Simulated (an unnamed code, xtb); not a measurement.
**C3H5AlCl2: where a starting geometry ends**

The starting geometry of this gas-phase singlet was built from a drawn formula by distance geometry and a force field; its bonds are those of `ClC[C@]1(Cl)[CH2][AlH]1`.

```xyz
11

C    -0.4359    0.9743    1.5086
C    -0.5215    1.2738    0.0188
C     0.5721    0.6097   -0.8374
Al    0.8724    2.5876   -0.6402
Cl   -1.1493   -0.6759    1.7927
Cl   -2.0798    1.4352   -0.7499
H     0.5213    0.9702    1.9020
H    -1.0432    1.7650    2.0458
H     1.2870   -0.0257   -0.3313
H     0.2266    0.2435   -1.8337
H     1.1515    3.9391   -1.3795
```

Question: Where would you expect an optimisation with r2SCAN-D4/def2-SVP to take it?

Answer: It rearranges to `C=[C](CCl)[AlH][Cl]`. Distances that change by over a tenth: C2–C3 (1.54 → 1.35 Å). Contacts that open: C2–Cl6 (1.75 → 3.49 Å), C3–Al4 (2.01 → 2.79 Å). Contacts that close: Al4–Cl6 (3.17 → 2.11 Å).

The energy falls by 3.64 eV over 34 steps:

```
step  E − E(last) (eV)
   1             3.638
   5             2.996
   8             2.866
  12             2.398
  16             0.798
  19             0.279
  23             0.080
  27             0.007
  30             0.001
  34             0.000
```

Final geometry (Å):

| atom | x (Å) | y (Å) | z (Å) |
| --- | --- | --- | --- |
| C | -0.7396 | 0.6604 | 1.2488 |
| C | 0.0684 | 1.0595 | 0.0534 |
| C | 0.9341 | 0.2394 | -0.5760 |
| Al | -0.0589 | 2.8390 | -0.7175 |
| Cl | -0.4931 | -1.0370 | 1.8256 |
| Cl | -1.3745 | 4.2295 | 0.1735 |
| H | -0.5156 | 1.3098 | 2.1101 |
| H | -1.8178 | 0.7592 | 1.0460 |
| H | 1.5082 | 0.5720 | -1.4498 |
| H | 1.1000 | -0.7932 | -0.2410 |
| H | 0.7901 | 3.2583 | -1.9775 |

From the same start GFN2-xTB reaches the same bonding as this run.

The end wasn't checked by frequencies. Run with the unnamed code, 2.1 min on 2 threads of Arm Neoverse V1, with other jobs on the host.
